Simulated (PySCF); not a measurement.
## CH2GaNO: core ionisation energies

Compound: GaH2(NCO), CH2GaNO.
Structure used (PBE0-D3(BJ)/def2-SVP), in Å, numbered top down from 1:
```
atom  x, y, z in Å
Ga1    0.6376    1.1178   -0.0006
H2     2.1886    0.9872    0.0441
H3    -0.2434    2.4008   -0.0386
N4    -0.2801   -0.4639   -0.0165
C5    -0.8654   -1.5101   -0.0010
O6    -1.4374   -2.5317    0.0125
```

Level of theory: delta-SCF UKS SCAN, pcX-2 on the ionised atom, pcseg-1 elsewhere, spin-free X2C (PySCF 2.14.0). Each binding energy is the total energy of the core-ionised species, with the hole localised on one atom, minus that of the ground state; both are solved self-consistently, so orbital relaxation is included.

Problem. List the computed XPS lines with their assignment.

Solution. 
| atom(s) | bonded to | level | binding energy (eV) | count |
| --- | --- | --- | --- | --- |
| N4 | C and Ga | N 1s | 405.03 | 1 |
| C5 | O and N | C 1s | 294.56 | 1 |
| O6 | C | O 1s | 539.00 | 1 |

Problem. Which photon energy gives electrons from O 1s of O6 a kinetic energy of 20 eV, and what is their de Broglie wavelength?

Solution. hν = 539.00 + 20 = 559.00 eV, recoil neglected; λ = 12.264 Å/√(E/eV) = 2.74 Å.

Problem. Express the binding energy of O 1s of O6 in atomic units and per mole.

Solution. 539.00 eV = 19.8079 Eh = 52006 kJ/mol.

No level of gallium is listed. Geometry: PBE0-D3(BJ)/def2-SVP; no solvent, vibrations or thermal averaging.

Timing: the PySCF run behind this (6 atoms in its input) needed 14 s of wall time on one thread (processor not recorded).
